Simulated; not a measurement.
A nudged elastic band was laid between two geometries of CH6AsBSSe (11 atoms, charge 0, multiplicity 1).

Method: RKS PBE-D4/def2-SVP.

```yaml
movable_images: 7
climbing_image: yes
spring: 5.0 eV/Å²
optimiser: quadratic models (default)
start_path: IDPP
force_threshold: 0.05 eV/Å
iteration_limit: 60
end_points: relaxed
```

Image 0:

```xyz
11
Properties=species:S:1:pos:R:3
B -0.913 1.241 0.242
C 0.336 0.353 -0.126
S 1.514 1.105 -1.227
As 1.164 -0.825 1.231
Se -1.341 -0.364 -1.181
H -1.066 2.298 -0.345
H -1.502 1.023 1.285
H 2.218 -0.014 -1.584
H -0.132 -1.558 1.631
H 1.558 -1.957 0.254
H -1.771 -1.358 -0.160
```

Image 8:

```xyz
11
Properties=species:S:1:pos:R:3
B -0.630 1.421 0.358
C 0.165 0.171 -0.184
S 1.243 0.481 -1.553
As 0.536 -1.312 1.088
Se -1.865 0.029 -0.781
H -0.568 2.457 -0.279
H -1.000 1.427 1.517
H 1.518 -0.813 -1.904
H 1.015 -2.321 0.018
H 1.985 -0.845 1.340
H -2.333 -0.751 0.400
```

Q: Which bonds break or form, and what moves?

A: No bond is made or broken. The dihedral S3–C2–As4–H9 goes from -164 to -39°.

Q: Give the energies along the band, and the barrier.

A: It converged. The highest image is number 4 of 0 to 8, 3.1 kcal/mol above the first end and 3.3 kcal/mol above the last; the last end lies 0.2 kcal/mol below the first. A vibrational analysis at the climbing image gives one clearly imaginary mode, 180i cm⁻¹: a first-order saddle point.

| image | path coordinate (Å) | energy (kcal/mol) | dihedral S3–C2–As4–H9 (°) |
| --- | --- | --- | --- |
| 0 | 0.00 | 0.0 | -164 |
| 1 | 0.46 | 0.4 | -150 |
| 2 | 0.92 | 1.5 | -135 |
| 3 | 1.38 | 2.6 | -119 |
| 4 | 1.85 | 3.1 | -103 |
| 5 | 2.32 | 2.5 | -86 |
| 6 | 2.79 | 1.2 | -70 |
| 7 | 3.26 | 0.1 | -54 |
| 8 | 3.73 | -0.2 | -39 |

Q: What is the geometry of the highest image?

A: 
```xyz
11
Properties=species:S:1:pos:R:3:forces:R:3
B -0.665 1.475 0.276 0.01 -0.03 0.04
C 0.262 0.267 -0.141 0.03 0.01 -0.01
S 1.368 0.607 -1.484 0.01 0.01 0.00
As 0.869 -1.007 1.290 0.00 0.00 -0.02
Se -1.699 -0.101 -0.827 -0.05 -0.03 0.00
H -0.681 2.475 -0.419 0.02 0.00 -0.01
H -1.088 1.508 1.417 -0.01 0.01 -0.01
H 1.744 -0.673 -1.791 0.00 0.01 0.00
H 0.042 -2.224 0.819 0.00 0.01 0.00
H 2.084 -1.541 0.504 -0.01 0.01 0.01
H -2.171 -0.843 0.376 0.00 0.01 0.00
```

Q: What are the harmonic wavenumbers there?

A: 180i, 125, 142, 210, 227, 317, 353, 384, 436, 504, 655, 682, 723, 746, 747, 867, 893, 946, 957, 1057, 1151, 2104, 2123, 2328, 2485, 2553, 2578 cm⁻¹.

The band took 4 iterations and about 90 core-seconds.

Run time: 47 s on 2 threads of AMD EPYC 9R45 96-Core Processor (Zen 5), on a shared host, peak memory 0.24 GiB.
